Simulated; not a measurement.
`[AlH2][CH2][GaH2]`. The species carries charge 0 and has multiplicity 1.

```
atom   x (Å)   y (Å)   z (Å)
 Al1   1.140  -0.893  -0.844
  C2  -0.046   0.587  -0.441
 Ga3  -1.106   0.430   1.196
  H4   2.630  -0.891  -0.292
  H5   0.616  -2.122  -1.702
  H6  -0.750   0.685  -1.274
  H7   0.566   1.490  -0.346
  H8  -0.531   0.970   2.555
  H9  -2.519  -0.256   1.149
```

(1) List the harmonic frequencies (cm⁻¹, unscaled) at PBE0-D4/def2-TZVP. (An estimate is asked.)

(2) Is this a minimum?

(3) Give the ideal-gas thermochemistry at 298.15 K and 1 bar (rigid rotor, harmonic oscillator; point group Cs, symmetry number 1).

(4) And at 400, 500, 600, 800 and 1000 K?

Results:

(1) The program gave: 93, 110, 127, 417, 429, 488, 543, 645, 691, 700, 760, 793, 852, 916, 1355, 1913, 1918, 1960, 1961, 3044, 3122.

(2) Yes, all 21 modes are real.

(3) Zero-point energy 136.6 kJ/mol; H(298) − E = 156.5 kJ/mol; entropy 337.5 J/(mol·K), of which translation 168.0, rotation 108.2, vibration 61.3; G(298) − E = 55.9 kJ/mol. Modes under 100 cm⁻¹ are hindered rotations or soft bends, so the harmonic entropy is rough.

(4) 
| T (K) | H − E (kJ/mol) | S (J/mol/K) | G − E (kJ/mol) |
| --- | --- | --- | --- |
| 400 | 167.8 | 370.0 | 19.8 |
| 500 | 180.5 | 398.1 | -18.6 |
| 600 | 194.3 | 423.3 | -59.7 |
| 800 | 224.7 | 467.0 | -148.9 |
| 1000 | 257.8 | 503.9 | -246.0 |

Wall times of runs on this molecule (9 atoms): PBE0-D4/def2-TZVP relaxation, 31 s; PBE0-D4/def2-TZVP vibrational analysis, 72 s. They ran on 2 threads of Intel Xeon Platinum 8581C. The hosts were shared, so the times are rough. The program was a development build.
